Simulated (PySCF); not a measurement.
Members of the series B-XY, Y = methyl; each row names its spin state. Isolated molecules, 0 K electronic values unless said otherwise. One relaxed conformer stands for each flexible species; it need not be the lowest. Strings in code marks are SMILES.

Computed with PBE-D3(BJ)/def2-TZVPD // B3LYP-D3(BJ)/def2-TZVPD (PySCF). All species are anions. A positive orbital energy means that the electron is unbound at this level, as is common for anions with PBE, and is held only by the finite basis: the values depend on the basis and are not detachment energies. A dash means that no value is given. 

```csv
species,highest occupied spin orbital (eV)
"X = methyl, multiplicity 3 (`[B-](C)C` (excited triplet))",3.08
"X = fluoro, multiplicity 3 (`[B-](F)C` (excited triplet))",3.46
"X = chloro, multiplicity 1 (`C[B-]Cl` (lower singlet))",–
"X = chloro, multiplicity 3 (`[B-](C)Cl` (excited triplet))",2.84
"X = hydroxy, multiplicity 3 (`C[B-]O` (excited triplet))",2.25
"X = amino, multiplicity 3 (`C[B-]N` (excited triplet))",2.23
"X = cyano, multiplicity 3 (`C[B-]C#N` (lower triplet))",1.78
"X = boryl, multiplicity 1 (`B[B-]C` (lower singlet))",–
"X = ethynyl, multiplicity 3 (`C#C[B-]C` (lower triplet))",1.78
"X = vinyl, multiplicity 1 (`C=C[B-]C` (near-degenerate singlet))",–
"X = vinyl, multiplicity 3 (`C=C[B-]C` (near-degenerate triplet))",2.05
"X = AlH2, multiplicity 3 (`C[B-][AlH2]` (excited triplet))",1.51
```
